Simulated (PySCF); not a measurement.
# PaS: frontier orbitals

PBE0 at R = 2.376 Å; Pa ANO-RCC-VDZP, S ANO-RCC-VDZP; spin-free X2C with a Gaussian nucleus (PySCF 2.14). State: quartet, about 1.8 electrons in the 5f shell (Mulliken), real f orbitals that mix terms. Only the outer orbitals are listed, counted within each symmetry.

```tsv
spin	orbital	occ.	ε (eV)	on Pa (%)	main shells (%)
α	19σ	1	-16.65	15	85 S s
α	20σ	1	-7.04	27	70 S p, 15 Pa d
α	11π	1	-6.79	27	72 S p, 20 Pa d
α	11π	1	-6.75	27	73 S p, 19 Pa d
α	2φ	1	-4.82	100	92 Pa f
α	21σ	1	-4.76	99	78 Pa s, 18 Pa d
α	5δ	1	-4.53	100	59 Pa f, 41 Pa d
α	5δ	0	-1.76	100	98 Pa d
α	6δ	0	-1.51	99	58 Pa d, 41 Pa f
α	12π	0	-1.45	96	50 Pa d, 31 Pa f, 15 Pa p
β	10π	1	-23.32	100	100 Pa p
β	19σ	1	-16.71	15	85 S s
β	20σ	1	-6.92	24	73 S p, 14 Pa d
β	11π	1	-6.78	22	78 S p, 15 Pa d
β	11π	1	-6.73	20	79 S p, 15 Pa d
β	21σ	0	-2.26	100	85 Pa s, 10 Pa d
β	5δ	0	-0.62	99	90 Pa d
β	12π	0	-0.53	99	48 Pa d, 44 Pa f
```

Question: Which are the highest filled and the lowest empty level, where do they sit, and how wide is the gap?

Answer: Highest filled α 5δ at -4.53 eV (in %: 59 Pa f, 41 Pa d); lowest empty β 21σ at -2.26 eV (in %: 85 Pa s, 10 Pa d); the gap at PBE0 is 2.27 eV.

* bond order (Mayer): 2.40
* ⟨S²⟩: 3.765
* charge on Pa (Mulliken, basis-dependent): 0.43
* charge on Pa (Löwdin, basis-dependent): -0.05
* dipole moment (positive dipole means Pa(−)S(+)): -5.83 D
* polarisability along the bond: 123.0 bohr³
* polarisability across the bond: 115.5 bohr³

These are scalar-relativistic numbers at best; spin–orbit coupling would shift them, the dissociation energy most. With d or f electrons several states lie close, and the lowest PBE0 determinant need not be the measured ground state.
